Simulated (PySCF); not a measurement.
A series of derivatives of C1CS[SiH2]O1

Parent skeleton `[CH2:1]1[CH2:2][S:3][SiH2:4][O:5]1`; one hydrogen on atom 2 is replaced by X. Hydrogens on one atom are averaged.

Computational details: PBE0/pcSseg-1 with gauge-including orbitals, structure optimised with GFN2-xTB, in PySCF (one conformer, rapidly exchanging positions averaged, non-relativistic, in vacuum).

δ = σ(ref) − σ, references computed at the same level: ¹³C and ²⁹Si and ¹H against TMS; CS2 for ³³S; ¹⁷O against H2O.

Parent (X = H): C1 70.8, C2 36.8, S3 -171.8, Si4 4.0, O5 38.7, H(C1) 4.11, H(C2) 2.90, H(Si4) 5.48 ppm. Effects are Δδ = δ(X) − δ(H), positive for deshielding.

Problem. Order these by the shift of O5, most shielded first.
A. X = SSiH3
B. X = propynyl
C. X = OiPr

Solution. C (-8.3 ppm), B (-4.6 ppm), A (+8.9 ppm).

Problem. Order these by the shift of H(C2), most shielded first.
A. X = OiPr
B. X = 2-furyl
C. X = propynyl
D. X = SSiH3

Solution. C (+0.92 ppm), B (+1.37 ppm), D (+1.65 ppm), A (+3.03 ppm).

Experimental scales use liquid or dissolved standards, which lie at an offset from isolated H2O (liquid H2O: subtract about 36 ppm).

Run times: 5 timed runs behind this (PBE0/pcSseg-1 NMR shielding; inputs of 11 to 21 atoms) took 16 to 98 s of wall time each (median 43 s), on one thread of Arm Neoverse N1 or Arm Neoverse V1. The hosts were shared with other jobs, which can slow a run.
